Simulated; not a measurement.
Reactions of C$_{8}$H$_{18}$ (`CCCCCC(C)C`).

Calculated with an electronic-structure code (gas phase, PBE0-D4/def2-TZVP geometries, no zero-point term in ΔE). CBS: MP2 limit from def2 TZ/QZ plus the TZ coupled-cluster correction, frozen cores. This one scheme is used for every species. DFT in def2-TZVPP. def2 core potentials past Kr. For Ge, I outer-core shells are correlated without core-valence functions, which leaves a few kJ/mol of doubt a bond. Scalar relativity is left out up to krypton. Each species was taken in one conformer, which may not be the lowest.

| reaction | ωB97X-V (kcal/mol) |
| --- | --- |
| `CCCCCC(C)C` + H₂S → `CC(C)CCS` + `CCC` | 1.7 |
| `CCCCCC(C)C` + H₂ → `CCCCCCC` + CH₄ | -15.4 |
| `CCCCCC(C)C` + `CC(=O)O` → `CC(=O)OC(C)C` + `CCCCC` | 4.3 |
| `CCCCCC(C)C` + `CCCC#N` → `CCCCCCCC#N` + `CC(C)C` | -0.4 |
| `CCCCCC(C)C` → `CCCCCCCC` | 1.3 |
| `CCCCCC(C)C` + `[BH2][GeH2][Cl]` → `C[BH][GeH2][Cl]` + `CCCCC(C)C` | -14.3 |
| `CCCCCC(C)C` + `[OH][AlH][I]` → `CC[O][AlH][I]` + `CCCC(C)C` | 9.4 |
| `CCCCCC(C)C` + H₂O → `CC(C)CO` + `CCCC` | 8.5 |
| `CCCCCC(C)C` + `[OH][Ge][OH]` → `CC(C)[O][Ge][OH]` + `CCCCC` | 6.1 |
| `CCCCCC(C)C` + `B[SiH2]OC` → `B[SiH2]OCC` + `CCCCC(C)C` | -2.9 |

**Question.** Give the CCSD(T)/CBS values in the same order. (An estimate is asked.)

**Answer.** The program gave: 2.1, -14.7, 5.6, -0.4, 1.6, -14.2, 11.0, 11.3, 7.0, -2.9 kcal/mol.

Largest T1 diagnostic: 0.015, for `[OH][Ge][OH]`.

Wall-clock times of runs on species here (2 to 26 atoms): PBE0-D4/def2-TZVPP single point (27 runs), 0.05 to 16 s each on 2 to 6 threads, plus one NVIDIA H100 GPU for 10 of the runs; PBE0-D4/def2-TZVP vibrational analysis (14 runs), 0.15 s to 3.8 min each on 2 to 4 threads. They ran on various AMD EPYC, Arm Neoverse and Intel Xeon processors (where recorded). Some hosts and some GPUs were shared, and the program was a development build.
